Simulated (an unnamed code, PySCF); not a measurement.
This singlet lies 2.52 eV below the relaxed triplet at the level frozen-core CCSD(T)/cc-pVTZ // PBE0-D3(BJ)/def2-TZVP (unnamed code).

Cartesian coordinates (Å):
```xyz
5

C      2.1071    -0.5369     0.1126
N      1.0739     0.0088    -0.0214
Si    -0.2703     1.1470    -0.3151
O     -1.5300     0.1488    -0.0145
H     -1.3808    -0.7677     0.2384
```
Charge 0, multiplicity 1.

Predict the LUMO, total energy, dipole moment, HOMO–LUMO gap and HOMO from PBE0-D3(BJ)/def2-TZVP in PySCF.


| Item | Result |
|---|---|
| LUMO | -2.57 eV |
| total energy | -457.9391 Ha |
| dipole moment | 1.91 D |
| HOMO–LUMO gap | 5.43 eV |
| HOMO | -8.00 eV |
